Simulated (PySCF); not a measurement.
**Inner-shell spinors of the heavy atoms in Ag(CO)(N(SiH3)2) (SMILES [O+]#[C-]->[Ag][N]([SiH3])[SiH3])**

Geometry:
```csv
atom,x (Å),y (Å),z (Å)
Ag1,-0.030,0.072,1.763
C2,-0.077,0.142,3.745
O3,-0.102,0.181,4.871
N4,0.010,-0.005,-0.250
Si5,1.092,1.044,-1.097
Si6,-1.024,-1.142,-1.043
H7,2.126,0.302,-1.896
H8,1.831,1.914,-0.122
H9,0.386,1.956,-2.060
H10,-1.962,-0.494,-2.021
H11,-1.866,-1.862,-0.029
H12,-0.268,-2.190,-1.811
```

Level of theory for the core levels: PBE0/pcSseg-1 (x2c-TZVPall-2c with s functions decontracted on Ag), no solvent, finite nuclei, PBE0-D3(BJ)/def2-SVP geometry (PySCF integrals, density fitting).

Spinor energies are not binding energies: they lack relaxation and carry the functional's self-interaction error, while the splittings of deep shells compare well with spectra.

List the spinor energies −ε of Ag1 between 25 eV and 9 keV with their spin–orbit splittings (spin–orbit X2C-1e with SNSO screening).

Answers


```
shell  −ε (eV)  splitting (eV)
   2s   3760.1                
2p1/2   3491.5          175.00
2p3/2   3316.5                
   3s    700.5                
3p1/2    593.4           31.26
3p3/2    562.2                
3d3/2    373.0            6.17
3d5/2    366.9                
   4s   102.45                
4p1/2    68.25            5.20
4p3/2    63.05
```

Timing: the PySCF run behind this (12 atoms in its input) took 4.5 min of wall time on one thread of Arm Neoverse V1, with a peak memory of 1.6 GiB. The host was shared with other jobs.
